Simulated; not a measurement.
Someone meant to run MP2/STO-3G on C$_{3}$H$_{7}$ (SMILES C[CH]C), doublet, at a GFN2-xTB geometry.

Here is a job for the program.
Input:
```yaml
crystal:
  periodic: [false, false, false]
  atoms:
    - {symbol: C, position_ang: [-0.15256585, 0.97179890, 0.00382486]}
    - {symbol: C, position_ang: [0.08461629, -0.37328295, 2.43950711]}
    - {symbol: C, position_ang: [0.08400437, -0.35531056, -2.44200811]}
    - {symbol: H, position_ang: [-0.87607718, 2.87376081, 0.00992356]}
    - {symbol: H, position_ang: [0.76382624, 0.88895892, 3.91942553]}
    - {symbol: H, position_ang: [0.81292945, 0.90495707, -3.90045376]}
    - {symbol: H, position_ang: [-1.74356027, -1.11944322, 3.08343520]}
    - {symbol: H, position_ang: [1.37056754, -1.97300855, 2.27640897]}
    - {symbol: H, position_ang: [1.32915612, -1.98644204, -2.27877381]}
    - {symbol: H, position_ang: [-1.75317081, -1.04801526, -3.11790904]}
basis:
  gaussian:
    orbitals: STO-3G
magnetization: {spin_polarized: true, initial_magnetization: 1}
correlation: {method: mp2}
```

Output, abridged:

```
Functional definition: HF
273 factors; integrals over basis functions are off by at most 3.6e-5 eV
mean field evaluation 1: about -3084.5680 eV, gradient 3.9e1 eV
mean field evaluation 2: about -3084.6395 eV, gradient 3.9e1 eV
mean field evaluation 4: about -3099.8751 eV, gradient 2.3e1 eV
mean field evaluation 8: about -3107.7597 eV, gradient 7.7e0 eV
mean field evaluation 16: about -3126.9663 eV, gradient 8.9e-2 eV
mean field evaluation 32: about -3109.6496 eV, gradient 1.9e1 eV
mean field evaluation 64: about -3122.4668 eV, gradient 4.4e0 eV
mean field evaluation 96: about -3126.6720 eV, gradient 2.9e-2 eV
mean field evaluation 128: about -3107.2991 eV, gradient 1.1e1 eV
mean field evaluation 160: about -3107.8252 eV, gradient 4.3e0 eV
mean field evaluation 192: about -3126.7249 eV, gradient 1.7e-5 eV
mean field evaluation 224: about -3125.0555 eV, gradient 2.3e-1 eV
mean field -3126.83239069 eV, -114.9089709148 hartree, gradient 6.8e-6 eV, S^2 5.968194; 15 other end points of the search recorded, 0 dependent functions left out
3 core orbitals not correlated
reference -3126.83239069 eV, -114.9089709148 hartree; 10, 9 occupied and 9, 10 virtual orbitals, 273 factors
second order -1.02149319 eV of doubles, -0.00000000 eV of singles
Total energy: -3127.85388388 eV, -114.9465100971 hartree
```

Task: Find the mistake and give the fix.

Result: Coordinates in bohr were typed under position_ang. The run ends without an error, but with the wrong result: -114.94651 Eh against -116.38372 Eh for the correct input (901.9 kcal/mol). Signs: <S^2> 5.97 in place of 0.77. Mend: convert them to ångström.
Input:
```diff
   atoms:
-    - {symbol: C, position_ang: [-0.15256585, 0.97179890, 0.00382486]}
-    - {symbol: C, position_ang: [0.08461629, -0.37328295, 2.43950711]}
-    - {symbol: C, position_ang: [0.08400437, -0.35531056, -2.44200811]}
-    - {symbol: H, position_ang: [-0.87607718, 2.87376081, 0.00992356]}
-    - {symbol: H, position_ang: [0.76382624, 0.88895892, 3.91942553]}
-    - {symbol: H, position_ang: [0.81292945, 0.90495707, -3.90045376]}
-    - {symbol: H, position_ang: [-1.74356027, -1.11944322, 3.08343520]}
-    - {symbol: H, position_ang: [1.37056754, -1.97300855, 2.27640897]}
-    - {symbol: H, position_ang: [1.32915612, -1.98644204, -2.27877381]}
-    - {symbol: H, position_ang: [-1.75317081, -1.04801526, -3.11790904]}
+    - {symbol: C, position_ang: [-0.08073437, 0.51425383, 0.00202403]}
+    - {symbol: C, position_ang: [0.04477701, -0.19753283, 1.29093157]}
+    - {symbol: C, position_ang: [0.04445320, -0.18802225, -1.29225504]}
+    - {symbol: H, position_ang: [-0.46360008, 1.52072873, 0.00525132]}
+    - {symbol: H, position_ang: [0.40419944, 0.47041680, 2.07407067]}
+    - {symbol: H, position_ang: [0.43018374, 0.47888266, -2.06403124]}
+    - {symbol: H, position_ang: [-0.92265236, -0.59238384, 1.63168364]}
+    - {symbol: H, position_ang: [0.72527311, -1.04407116, 1.20462375]}
+    - {symbol: H, position_ang: [0.70335913, -1.05117986, -1.20587517]}
+    - {symbol: H, position_ang: [-0.92773804, -0.55458579, -1.64992641]}
 basis:
```
